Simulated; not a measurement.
Problem. The mean radii <r> (bohr) of the occupied orbitals of an atom or ion are listed with their occupations. Method: scalar-relativistic Kohn-Sham, PBE, spin-polarised, spherical densities, point nucleus; computed with a radial shooting solver on a logarithmic mesh with Libxc functionals.

| orbital | occ. | <r> |
|---|---|---|
| 1s up | 1 | 0.009176 |
| 1s down | 1 | 0.009176 |
| 2s up | 1 | 0.03870 |
| 2s down | 1 | 0.03870 |
| 2p up | 3 | 0.04013 |
| 2p down | 3 | 0.04013 |
| 3s up | 1 | 0.1017 |
| 3s down | 1 | 0.1017 |
| 3p up | 3 | 0.1132 |
| 3p down | 3 | 0.1132 |
| 3d up | 5 | 0.1048 |
| 3d down | 5 | 0.1048 |
| 4s up | 1 | 0.2171 |
| 4s down | 1 | 0.2171 |
| 4p up | 3 | 0.2479 |
| 4p down | 3 | 0.2479 |
| 4d up | 5 | 0.2563 |
| 4d down | 5 | 0.2563 |
| 4f up | 7 | 0.2425 |
| 4f down | 7 | 0.2425 |
| 5s up | 1 | 0.4267 |
| 5s down | 1 | 0.4267 |
| 5p up | 3 | 0.5006 |
| 5p down | 3 | 0.5006 |
| 5d up | 5 | 0.5625 |
| 5d down | 5 | 0.5624 |
| 6s up | 1 | 0.8557 |
| 6s down | 1 | 0.8558 |
| 5f up | 7 | 0.6560 |
| 5f down | 7 | 0.6560 |
| 6p up | 3 | 1.078 |
| 6p down | 3 | 1.077 |
| 6d up | 5 | 1.479 |
| 6d down | 5 | 1.462 |
| 7s up | 1 | 2.052 |
| 7s down | 1 | 2.019 |
| 7p up | 3 | 3.243 |

Name the element and its charge. Open shells, if any, are filled with parallel spins first.

Solution. Z = 115, moscovium, charge 0: Mc in [Rn] 5f14 6d10 7s2 7p3. The 1s radius gives Z: for a bare nucleus <r> = (2 gamma + 1)/(2Z) with gamma = sqrt(1 - (Z/c)^2), 0.009077 bohr for Z = 115, and screening makes it slightly larger (0.009176 here). The occupations add up to 115, and the charge is Z minus that.

Timing: the run behind this took 0.46 s of wall time on one thread (processor not recorded).
